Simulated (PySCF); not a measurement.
**Basis-set dependence of the excitation energy of Ra**

Ra [Rn] 7s2 (1S) → Ra [Rn] 6d2 (3F). Calculated with PySCF 2.14 from differences of total energies of unrestricted determinants, without spin-orbit coupling. Values in eV.

| basis | Hamiltonian | functions | UHF | PBE | PBE0 | MP2 (valence) | CCSD(T) (valence) |
| --- | --- | --- | --- | --- | --- | --- | --- |
| aug-cc-pVDZ-X2C | spin-free X2C | 70 | 3.403 | 3.152 | 3.213 | 3.747 | 3.912 |
| ANO-RCC-VTZP | spin-free X2C | 97 | 3.383 | 3.205 | 3.245 | 3.720 | 3.847 |
| aug-cc-pwCVTZ-X2C | spin-free X2C | 125 | 3.337 | n/a | n/a | 3.670 | 3.721 |

**Question.** Estimate the row for aug-cc-pVTZ-X2C (spin-free X2C, 100 functions).

**Answer.** From the rows with the same Hamiltonian and similar size; the calculation gives UHF 3.35; PBE 3.17; PBE0 3.21; MP2 (valence) 3.68; CCSD(T) (valence) 3.74 (eV).

Frozen in the all-electron rows: valence: [Rn].
